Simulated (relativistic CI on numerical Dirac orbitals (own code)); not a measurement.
## Electric-dipole lines of Cm70+

Computed by Dirac-Coulomb-Breit CI, separate exchange-only KLI orbitals for each configuration, model QED, unscaled Slater integrals (own radial code, finite nucleus).

Configuration list (outside the closed core [Ne]): 3s²3p⁶3d⁸, 3s²3p⁵3d⁹, 3s²3p⁴3d¹⁰, 3s3p⁶3d⁹, 3p⁶3d¹⁰, 3s3p⁵3d¹⁰, 3s²3p⁶3d⁷4s, 3s²3p⁶3d⁷4p, 3s²3p⁴3d⁹4s, 3s²3p⁶3d⁷4d, 3s²3p⁵3d⁸4s, 3s²3p⁴3d⁹4p, 3s²3p⁶3d⁷4f, 3s²3p⁴3d⁹4d, 3s²3p⁵3d⁸4p, 3s²3p⁶3d⁶4s². Levels of other configurations are missing.

```csv
λ vac (nm),Lower,Upper,A (s⁻¹),gf,Branching (%)
0.31954,3s²3p⁶3d⁸ ³F4 [1],3s²3p⁵3d⁸4s ³D°3 [136],5.70e+13,6.11e-01,84.3
0.32278,3s²3p⁶3d⁸ ³F4 [1],3s²3p⁵3d⁸4s ³F°4 [125],5.08e+13,7.14e-01,92.8
0.32457,3s²3p⁶3d⁸ ¹D2 [2],3s²3p⁵3d⁸4s ³D°3 [123],6.15e+13,6.80e-01,89.5
0.32501,3s²3p⁶3d⁸ ³F4 [1],3s²3p⁵3d⁸4s ³G°5 [119],7.51e+13,1.31e+00,99.4
0.33781,3s²3p⁶3d⁸ ³F4 [1],3s²3p⁶3d⁷4p ³F°4 [95],4.74e+13,7.30e-01,91.7
0.35522,3s²3p⁶3d⁸ ³F4 [1],3s²3p⁶3d⁷4p ³G°5 [71],3.60e+13,7.48e-01,99.7
0.35645,3s²3p⁶3d⁸ ³F4 [1],3s²3p⁶3d⁷4p ⁵D°4 [65],2.78e+13,4.77e-01,99.7
0.35648,3s²3p⁶3d⁸ ¹G4 [6],3s²3p⁶3d⁷4p ¹G°4 [111],4.12e+13,7.07e-01,87.0
0.71581,3s²3p⁶3d⁸ ³F2 [8],3s²3p⁵3d⁹ ³D°1 [23],4.07e+13,9.37e-01,73.4
0.71863,3s²3p⁶3d⁸ ³F3 [4],3s²3p⁵3d⁹ ³F°3 [21],1.27e+13,6.89e-01,25.7
0.72074,3s²3p⁵3d⁹ ³F°3 [16],3s²3p⁴3d¹⁰ ¹D2 [29],4.71e+13,1.83e+00,73.1
0.72219,3s²3p⁶3d⁸ ³F3 [4],3s²3p⁵3d⁹ ³P°2 [20],1.53e+13,5.98e-01,32.9
0.72688,3s²3p⁶3d⁸ ¹G4 [6],3s²3p⁵3d⁹ ³F°3 [21],3.32e+13,1.84e+00,67.2
0.72802,3s²3p⁶3d⁸ ³P2 [5],3s²3p⁵3d⁹ ³P°2 [20],1.78e+13,7.09e-01,38.4
0.73605,3s²3p⁶3d⁸ ³F2 [8],3s²3p⁵3d⁹ ³F°2 [22],2.25e+13,9.15e-01,99.8
0.79522,3s²3p⁵3d⁹ ³F°4 [10],3s3p⁶3d⁹ ³D3 [24],3.26e+13,2.16e+00,65.3
1.5674,3s²3p⁶3d⁷4s ⁵F5 [31],3s²3p⁵3d⁸4s ³F°4 [131],6.88e+12,2.28e+00,20.5
1.5780,3s²3p⁶3d⁸ ³F4 [1],3s²3p⁵3d⁹ ³D°3 [12],5.86e+12,1.53e+00,91.3
1.6105,3s²3p⁶3d⁸ ³F3 [4],3s²3p⁵3d⁹ ³D°2 [14],3.28e+12,6.37e-01,74.7
1.6245,3s²3p⁶3d⁸ ¹G4 [6],3s²3p⁵3d⁹ ³F°3 [16],3.53e+12,9.78e-01,81.5
1.6344,3s²3p⁵3d⁹ ³D°3 [12],3s²3p⁴3d¹⁰ ³P2 [18],6.15e+12,1.23e+00,68.2
1.6531,3s²3p⁶3d⁸ ¹D2 [2],3s²3p⁵3d⁹ ¹D°2 [11],3.13e+12,6.41e-01,96.3
1.6557,3s²3p⁶3d⁸ ³F4 [1],3s²3p⁵3d⁹ ³F°4 [10],1.37e+12,5.08e-01,92.6
1.9441,3s²3p⁶3d⁷4p ³F°3 [43],3s²3p⁶3d⁷4d ³G4 [150],5.29e+12,2.70e+00,94.8
1.9453,3s²3p⁶3d⁷4p ³G°5 [39],3s²3p⁶3d⁷4d ³H6 [132],5.85e+12,4.31e+00,99.0
2.1303,3s²3p⁶3d⁷4s ⁵F4 [44],3s²3p⁶3d⁷4p ⁵G°5 [145],4.77e+12,3.57e+00,66.0
2.1317,3s²3p⁶3d⁷4s ³D3 [36],3s²3p⁶3d⁷4p ³F°4 [100],4.52e+12,2.77e+00,58.5
2.1318,3s²3p⁶3d⁷4s ⁵F5 [31],3s²3p⁶3d⁷4p ⁵G°6 [92],4.73e+12,4.19e+00,100.0
2.1342,3s²3p⁶3d⁷4s ⁵F5 [46],3s²3p⁶3d⁷4p ⁵G°6 [151],4.70e+12,4.18e+00,98.1
2.1421,3s²3p⁶3d⁷4s ³H6 [51],3s²3p⁶3d⁷4p ³I°7 [159],4.74e+12,4.89e+00,100.0
```

Terms are leading LS components. Brackets give the number of a level in order of energy, since labels repeat. The list gives strong lines, with weight on those to low levels, without lines whose two gauges differ by over a factor of 2.5, among the lowest 200 of 1385 levels, so that lines to higher ones, which can be the strongest, are missing. Levels whose partners in the same complex of configurations lie outside the list can be far off, and so can their lines. Rates are taken at the computed energies, electric ones in the length gauge.

At this charge energies of transitions that change n are usually good to better than 1 %, and those within a shell (Δn = 0) to a few per cent.

LS names give the leading component of a level, which can be under half, so a name can repeat, a term be missing and a line seem to break the LS rules.

The calculation behind this took 1.1 s (wall time) on one thread (processor not recorded).
